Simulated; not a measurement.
Species: Mn+. Configuration: [Ar] 3d3 4s1 4d2 (not the ground configuration).

Method: scalar-relativistic Kohn-Sham, BLYP, spin-polarised, spherical densities, finite nucleus; open shells are filled with parallel spins first; Fermi nuclear charge, rms radius 3.7057 fm; computed with a radial shooting solver on a logarithmic mesh with Libxc functionals.

Energy parts (eV):
part                      energy
total                 -31482.619
kinetic                31834.641
electron-nucleus      -74506.746
Hartree                12587.360
exchange-correlation   -1397.875

Orbitals (lengths in bohr, moments of r in powers of bohr):
[
 {"orbital": "1s up", "occ.": "1", "eigenvalue (eV)": "-6461.918", "<r^2>": "0.004988"},
 {"orbital": "1s down", "occ.": "1", "eigenvalue (eV)": "-6461.849", "<r^2>": "0.004988"},
 {"orbital": "2s up", "occ.": "1", "eigenvalue (eV)": "-776.2520", "<r^2>": "0.09241"},
 {"orbital": "2s down", "occ.": "1", "eigenvalue (eV)": "-774.5209", "<r^2>": "0.09212"},
 {"orbital": "2p up", "occ.": "3", "eigenvalue (eV)": "-662.4118", "<r^2>": "0.07527"},
 {"orbital": "2p down", "occ.": "3", "eigenvalue (eV)": "-661.0697", "<r^2>": "0.07496"},
 {"orbital": "3s up", "occ.": "1", "eigenvalue (eV)": "-116.1285", "<r^2>": "0.8012"},
 {"orbital": "3s down", "occ.": "1", "eigenvalue (eV)": "-112.1311", "<r^2>": "0.8087"},
 {"orbital": "3p up", "occ.": "3", "eigenvalue (eV)": "-84.3990", "<r^2>": "0.8947"},
 {"orbital": "3p down", "occ.": "3", "eigenvalue (eV)": "-80.5121", "<r^2>": "0.9076"},
 {"orbital": "3d up", "occ.": "3", "eigenvalue (eV)": "-34.8444", "<r^2>": "1.221"},
 {"orbital": "3d down", "occ.": "0", "eigenvalue (eV)": "-31.1508", "<r^2>": "1.280"},
 {"orbital": "4s up", "occ.": "1", "eigenvalue (eV)": "-20.4512", "<r^2>": "6.278"},
 {"orbital": "4p up", "occ.": "0", "eigenvalue (eV)": "-13.8813", "<r^2>": "8.616"},
 {"orbital": "4d up", "occ.": "2", "eigenvalue (eV)": "-5.7440", "<r^2>": "19.53"},
 {"orbital": "5s up", "occ.": "0", "eigenvalue (eV)": "-5.7139", "<r^2>": "33.60"}
]

The highest occupied level is 4d up at -5.744 eV. The configuration is held as typed, so some empty levels lie below it. Spin moment in Bohr magnetons: 6. Summed over all electrons, <r^2> = 56.67 bohr^2, which gives a Langevin (diamagnetic) susceptibility term of -44.9 x 10^-6 cm^3/mol. The spin density at the nucleus is 10.27 e/bohr^3 (1s 0.06, 2s -1.66, 3s 1.05, 4s 10.82). The electron density at the nucleus is 1.328e+04 e/bohr^3 (large components only).

The run behind this needed 0.21 s (wall time) on one thread (processor not recorded).
